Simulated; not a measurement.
Os IV, 73 electrons, occupied as [Kr] 4d10 4f14 5s1 5p6 5d6 (not the ground configuration).

Calculated with a radial shooting solver on a logarithmic mesh with Libxc functionals: scalar-relativistic Kohn-Sham, BLYP, spin-polarised, spherical densities, finite nucleus; open shells are filled with parallel spins first (spin-orbit coupling, left out, can overturn this in heavy ions); Fermi nuclear charge, rms radius 5.4126 fm.

Energy parts (Ry):
total: -34493.1738
kinetic: 38215.6828
electron-nucleus: -85286.8433
Hartree: 13254.1961
exchange-correlation: -676.2094

Orbitals (lengths in bohr, moments of r in powers of bohr; <r^-3> diverges for s and p1/2; r(90%) holds 90 % of the orbital's charge):
| orbital | occ. | eigenvalue (Ry) | <r^4> | <1/r> | r(90%) | <r^-3> |
|---|---|---|---|---|---|---|
| 1s up | 1 | -5430.783 | 5.123e-07 | 90.42 | 0.0323 | - |
| 1s down | 1 | -5430.771 | 5.123e-07 | 90.42 | 0.0323 | - |
| 2s up | 1 | -948.0394 | 0.00007626 | 21.17 | 0.116 | - |
| 2s down | 1 | -948.0111 | 0.00007626 | 21.17 | 0.116 | - |
| 2p up | 3 | -826.1100 | 0.00006061 | 19.06 | 0.110 | 21900 |
| 2p down | 3 | -826.0856 | 0.00006061 | 19.06 | 0.110 | 21900 |
| 3s up | 1 | -222.5819 | 0.002784 | 7.845 | 0.284 | - |
| 3s down | 1 | -222.5668 | 0.002784 | 7.845 | 0.284 | - |
| 3p up | 3 | -186.7651 | 0.003018 | 7.212 | 0.291 | 4935 |
| 3p down | 3 | -186.7489 | 0.003018 | 7.212 | 0.291 | 4935 |
| 3d up | 5 | -146.6806 | 0.002326 | 6.804 | 0.273 | 626.1 |
| 3d down | 5 | -146.6583 | 0.002326 | 6.804 | 0.273 | 626.1 |
| 4s up | 1 | -48.99733 | 0.06418 | 3.346 | 0.620 | - |
| 4s down | 1 | -48.96272 | 0.06412 | 3.345 | 0.620 | - |
| 4p up | 3 | -37.24481 | 0.08564 | 3.033 | 0.667 | 1163 |
| 4p down | 3 | -37.20986 | 0.08540 | 3.033 | 0.667 | 1163 |
| 4d up | 5 | -22.63703 | 0.1228 | 2.707 | 0.732 | 127.3 |
| 4d down | 5 | -22.59454 | 0.1218 | 2.709 | 0.730 | 127.5 |
| 5s up | 1 | -9.28107 | 1.817 | 1.345 | 1.43 | - |
| 5s down | 0 | -9.05426 | 1.798 | 1.353 | 1.42 | - |
| 4f up | 7 | -6.40166 | 0.3133 | 2.243 | 0.906 | 22.97 |
| 4f down | 7 | -6.33567 | 0.2998 | 2.253 | 0.897 | 23.17 |
| 5p up | 3 | -6.24455 | 3.330 | 1.147 | 1.66 | 186.9 |
| 5p down | 3 | -5.99407 | 3.351 | 1.151 | 1.67 | 189.1 |
| 5d up | 5 | -2.76548 | 13.16 | 0.8258 | 2.36 | 12.16 |
| 5d down | 1 | -2.53154 | 15.08 | 0.8102 | 2.44 | 11.69 |

The highest occupied level is 5d down at -34.443 eV. The configuration is held as typed, so some empty levels lie below it. Spin moment in Bohr magnetons: 5. Summed over all electrons, <r^2> = 37.79 bohr^2, which gives a Langevin (diamagnetic) susceptibility term of -29.9 x 10^-6 cm^3/mol. The electron density at the nucleus is 1.789e+06 e/bohr^3 (large components only).

Timing: the run behind this took 0.44 s (wall time) on one thread (processor not recorded).
